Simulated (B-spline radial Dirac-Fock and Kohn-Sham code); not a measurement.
**Ds⁵⁺: L3-M45M45 lines in intermediate coupling**

System: the Ds⁵⁺ ion, configuration [Rn] 5f14 6d5 (predicted ground configuration).

Method: relaxed Dirac-Fock hole states (ΔSCF) with Breit and QED corrections and a finite nucleus. Computed with a radial finite-basis atomic code. The two-hole levels come from diagonalising the Coulomb interaction among the jj configurations; intensities are independent-particle Coulomb rates. Kinetic energies are from the vacuum level. Electron correlation is not included. Open outer shells are spectators and are not coupled to the holes.

```csv
kinetic energy (eV),J,leading jj holes (weight),leading LS term (weight)
13285.8,0,M4M4 (1.00),³P0 (0.57)
13323.6,2,M4M4 (1.00),³F2 (0.65)
13717.5,4,M4M5 (1.00),¹G4 (0.82)
13718.5,1,M4M5 (1.00),³P1 (1.00)
13725.8,2,M4M5 (1.00),³P2 (0.51)
13741.3,3,M4M5 (1.00),³F3 (1.00)
14099.0,0,M5M5 (1.00),¹S0 (0.57)
14131.7,2,M5M5 (1.00),¹D2 (0.48)
14145.0,4,M5M5 (1.00),³F4 (0.82)
```

The intensity is shared as follows: 13717.5 eV 47.4 %, 14145.0 eV 26.0 %, 13741.3 eV 8.2 %, 14131.7 eV 7.5 %, 13725.8 eV 6.1 %, 13323.6 eV 2.6 %, 14099.0 eV 1.4 %, 13285.8 eV 0.5 %, 13718.5 eV 0.3 %.

The strongest line, by its leading LS label ¹G4, lies at 13717.5 eV. The mean weight of the leading component is 1.00 in jj and 0.71 in LS coupling, so jj labels describe these levels better.

Run: 74 s of CPU time on 1 thread of Intel(R) Xeon(R) Platinum 8375C CPU @ 2.90GHz (shared host), peak memory 0.65 GiB.
